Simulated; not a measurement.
Energy difference R1 → P1 + P2, each structure at its B3LYP-D3(BJ)/def2-TZVP stationary point, reached from a drawn start (curvature not checked).
R1, F6Re (SMILES [F][Re]([F])([F])([F])([F])[F]) (charge 0, multiplicity 2):
```xyz
7

Re     0.000     0.000     0.000
F      1.843    -0.033    -0.027
F     -1.843     0.033     0.027
F     -0.025     1.844    -0.028
F      0.025    -1.843     0.028
F     -0.032    -0.030     1.843
F      0.031     0.030    -1.843
```
P1, F5Re (SMILES [F][Re]([F])([F])([F])[F]) (charge 0, multiplicity 3, Z-matrix in Å and degrees):
```
Re
F 1 1.8233
F 1 1.8233 2 119.97
F 1 1.8234 2 120.01 3 179.99
F 1 1.9072 2 90.00 3 90.00
F 1 1.9073 2 90.01 5 179.99
```
P2: F atom, charge 0, multiplicity 2.

P less R. No zero-point or thermal terms; open shells are unrestricted; no spin–orbit coupling. The spin states of the d-block species are the ones drawn and need not be the lowest.

Frozen-core correlation throughout.

Run with Gaussian orbitals. All values are computed, each at the level named. Elements past Kr take the def2 small-core potentials, without spin–orbit coupling.

```tsv
level	reaction energy (eV)
HF/def2-TZVPP	0.876
SVWN5/def2-TZVPP	5.814
PBE/def2-TZVPP	4.675
BHLYP/def2-TZVPP	3.001
CAM-B3LYP/def2-TZVPP	3.887
MP2/def2-TZVPP	4.192
SCS-MP2/def2-TZVPP	3.894
CCSD/def2-SVP	2.913
CCSD(T)/def2-SVP	(withheld)
```

Question: Fill in the missing entries.

Answer: 
- CCSD(T)/def2-SVP, reaction energy (eV): 3.347
